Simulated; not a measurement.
# Ligand exchange: NaF + C2H3F2I → NaI + C2H3F3

Species: NaF, singlet; C2H3F2I `FCC(F)I`, singlet; NaI (Sodium Iodide), singlet; C2H3F3 (1,1,2-trifluoroethane) `FCC(F)F`, singlet. The partners trade F for I: Na–F and C–I bonds give way to Na–I and C–F.

Shapes, held fixed at every level: PBE0-D4/def2-TZVP. Flexible molecules stand in one conformer, not always the lowest. Programs: an electronic-structure code. The zero-point and thermal change to 298 K, harmonic and unscaled (PBE0-D4/def2-TZVP), is +4.7 kJ/mol.

Question: Estimate ΔH(298 K) of this reaction.

Answer: The highest level, CCSD(T)/def2-TZVPP, gives ΔH(298 K) = -106.9 kJ/mol; the levels span -199.2 to -89.1. The column of differences is taken from that level and isn't an error. No measured value is set beside it here. For atoms past krypton def2 sets carry core potentials with scalar relativity. Outer-core shells of I, Na are correlated, in sets that cover them unevenly. Core time is wall time times threads, on shared x86 and Arm servers, and rough.

| level | kind | ΔH(298 K) (kJ/mol) | less CCSD(T)/def2-TZVPP | core time (sum over the molecules) |
| --- | --- | --- | --- | --- |
| HF/def2-SVP | Hartree–Fock | -199.2 | -92.3 | – |
| SPW92/def2-TZVPP | LDA | -101.8 | +5.1 | 6.2 s |
| PBE-D4/def2-TZVPP | GGA | -89.1 | +17.8 | 12 s |
| r2SCAN0-D4/def2-TZVPP | global hybrid | -122.4 | -15.5 | 22 s |
| wB97M-V/def2-TZVPP | range-separated hybrid | -112.3 | -5.4 | 47 s |
| CCSD(T)/def2-SVP | coupled cluster or CI | -145.1 | -38.2 | 29 s |
| CCSD/def2-TZVPP | coupled cluster or CI | -115.0 | -8.1 | – |
| CCSD(T)/def2-TZVPP | coupled cluster or CI | -106.9 | 0.0 | 9.4 min |

Run times: 22 timed runs behind this (inputs of 2 to 8 atoms) took 0.15 s to 2.1 min of wall time each (median 2.4 s), on 2 to 4 threads of AMD EPYC 7B13 or AMD EPYC 7R13 (where recorded). Of these: PBE-D4/def2-TZVPP single point (3 runs), 0.4 to 1.7 s each; PBE0-D4/def2-TZVP vibrational analysis (4 runs), 3.3 to 88 s each. Each time covers all that its run computed. Some hosts were shared, and the program was a development build.
